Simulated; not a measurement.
Valence configurations of Cm III (all share [Rn]). All-electron calculation, Dirac Kohn-Sham, PBE, spin-unpolarised, spherical densities, finite nucleus; open shells fill j = l - 1/2 first; Fermi nuclear charge, rms radius 5.8153 fm. Program: a radial shooting solver on a logarithmic mesh with Libxc functionals. Energies are relative to 5f8; eigenvalues in eV.

| valence | E (eV) | e(5f5/2) | e(5f7/2) | e(6d3/2) | e(7p1/2) | e(7s1/2) |
|---|---|---|---|---|---|---|
| 5f8 | 0.000 | -17.153 | -15.848 | - | - | - |
| 5f7.5 6d0.5 | 1.416 | -18.920 | -17.572 | -14.200 | - | - |
| 5f7 7s1 | 2.649 | -22.531 | -21.130 | - | - | -16.612 |
| 5f7 6d1 | 3.385 | -20.756 | -19.364 | -14.851 | - | - |
| 5f7 6d0.5 7p0.5 | 5.084 | -22.114 | -20.716 | -15.814 | -12.236 | - |
| 5f7 7p1 | 6.961 | -23.492 | -22.088 | - | -12.850 | - |
| 5f6.5 7s1 7p0.5 | 7.658 | -25.909 | -24.458 | - | -13.210 | -17.719 |
| 5f6 6d2 | 9.112 | -24.593 | - | -16.138 | - | - |
| 5f6 6d1 7p1 | 13.504 | -27.423 | - | -18.122 | -13.342 | - |
| 5f6 7p2 | 18.667 | -30.291 | - | - | -14.526 | - |

NIST lists [Rn] 5f8 as the ground configuration; this level of theory agrees among the configurations tried. The energies are those of spherical spin-averaged densities, not of single terms.

Run times: 10 timed runs behind this took 0.18 to 0.21 s of wall time each (median 0.2 s), on one thread of Arm Neoverse V2. The hosts were shared, so the times are rough.
